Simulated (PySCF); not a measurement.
Job file and geometry (Å, from GFN2-xTB) of an NMR shielding run on `C=[C]([GaH2-][NH3+])[C@H](O)COC`, C₅H₁₄GaNO₂, PySCF 2.14.0, density-fitted response routines, GIAO PBE0/pcSseg-1 NMR shielding, non-relativistic, gas phase; density fitting, a coarse starting grid and PySCF grid level 2 are the driver's defaults:

```
$ OMP_NUM_THREADS=1 python probes_run.py task.json out

{"job": {"kind": "nmr", "xc": "PBE0", "basis": "pcSseg-1"}, "charge": 0, "multiplicity": 1}
C      2.055173     1.342321    -0.624128
C      0.894661     0.870359    -0.185349
Ga     0.412248    -0.847376     0.744817
N      2.290237    -0.964446     1.912520
C     -0.371089     1.657839    -0.437836
O     -0.934782     2.066945     0.787187
C     -1.360709     0.753868    -1.190977
O     -1.369484    -0.494665    -0.518334
C     -2.355406    -1.392709    -0.969977
H      2.984508     0.814945    -0.451874
H      2.141813     2.273027    -1.174089
H      0.648946    -2.228006     0.103562
H     -0.464304    -0.851072     2.025026
H      2.426477    -0.117044     2.460071
H      2.310338    -1.760542     2.545299
H      3.075911    -1.050958     1.271629
H     -0.207480     2.575818    -1.016559
H     -0.955281     1.278740     1.353752
H     -2.365912     1.196941    -1.163164
H     -1.047146     0.622188    -2.235210
H     -2.231076    -2.305255    -0.386983
H     -3.357500    -0.979962    -0.804376
H     -2.224895    -1.615157    -2.034931
```

Question: Write the output of this run.

Answer: 
```
coarse grid: 83408 points
cycle   1  E = -2327.8321044446  dE =  4.597e-01  |g| = 1.199e+00  |ddm| = 4.246e+00
cycle   2  E = -2327.6974030485  dE =  1.347e-01  |g| = 1.499e+00  |ddm| = 1.820e+00
cycle   3  E = -2328.0041150652  dE = -3.067e-01  |g| = 1.708e-01  |ddm| = 1.213e+00
cycle   4  E = -2328.0086828125  dE = -4.568e-03  |g| = 7.253e-02  |ddm| = 1.586e-01
cycle   5  E = -2328.0094895807  dE = -8.068e-04  |g| = 1.510e-02  |ddm| = 6.057e-02
cycle   6  E = -2328.0095314237  dE = -4.184e-05  |g| = 6.456e-03  |ddm| = 1.984e-02
cycle   7  E = -2328.0095413972  dE = -9.973e-06  |g| = 1.275e-03  |ddm| = 6.968e-03
final grid: 177952 points
cycle   8  E = -2328.0096459433  dE =  1.528e-07  |g| = 1.993e-03  |ddm| = 5.885e-03
cycle   9  E = -2328.0096441606  dE =  1.783e-06  |g| = 3.418e-03  |ddm| = 4.137e-03
cycle  10  E = -2328.0096467978  dE = -2.637e-06  |g| = 2.456e-04  |ddm| = 2.782e-03
cycle  11  E = -2328.0096468101  dE = -1.232e-08  |g| = 4.794e-05  |ddm| = 2.591e-04
cycle  12  E = -2328.0096468105  dE = -3.229e-10  |g| = 8.852e-06  |ddm| = 4.090e-05
converged SCF energy = -2328.0096468105

GIAO shielding tensors (ppm)
atom      isotropic    diamagn.    paramagn.     s11        s22        s33       span
  0 C       62.795     253.690    -190.896    -46.152     86.521    148.015    194.167
  1 C       10.364     265.799    -255.435   -102.814    -21.338    155.243    258.056
  2 Ga    1591.960    2639.471   -1047.510   1510.551   1617.012   1648.318    137.767
  3 N      235.063     317.878     -82.815    223.306    234.929    246.953     23.646
  4 C      102.277     246.548    -144.270     93.307     99.083    114.442     21.135
  5 O      258.631     393.672    -135.041    223.448    264.544    287.902     64.455
  6 C      102.570     247.318    -144.748     78.242     95.365    134.103     55.861
  7 O      318.276     405.439     -87.163    279.205    316.117    359.506     80.300
  8 C      127.305     241.706    -114.402     95.193    102.596    184.125     88.932
  9 H       26.506      33.293      -6.787     23.788     24.261     31.469      7.681
 10 H       25.550      31.739      -6.188     22.019     24.325     30.308      8.289
 11 H       27.806      32.101      -4.295     19.945     25.618     37.856     17.910
 12 H       27.501      31.771      -4.270     20.246     25.303     36.953     16.707
 13 H       30.246      30.343      -0.097     24.150     27.148     39.438     15.288
 14 H       30.230      28.874       1.356     23.901     26.062     40.728     16.827
 15 H       29.857      30.630      -0.774     23.288     27.230     39.052     15.764
 16 H       27.807      33.112      -5.306     24.754     26.786     31.881      7.127
 17 H       29.231      33.515      -4.284     19.801     29.294     38.598     18.797
 18 H       28.143      30.782      -2.638     23.897     27.054     33.478      9.582
 19 H       28.270      31.913      -3.642     24.683     27.104     33.024      8.341
 20 H       27.647      29.442      -1.795     22.628     26.164     34.149     11.521
 21 H       28.416      27.916       0.499     24.212     25.652     35.383     11.171
 22 H       28.521      28.342       0.179     24.508     25.527     35.528     11.020
```

Relativistic effects, spin–orbit coupling among them, are left out; they matter for Ga and for the light atoms bonded to it.

Size and cost of the density-fitted run: 247 basis functions, 2.5 min wall time on 1 thread of an Intel Xeon, shared host; peak memory 1.1 GiB.
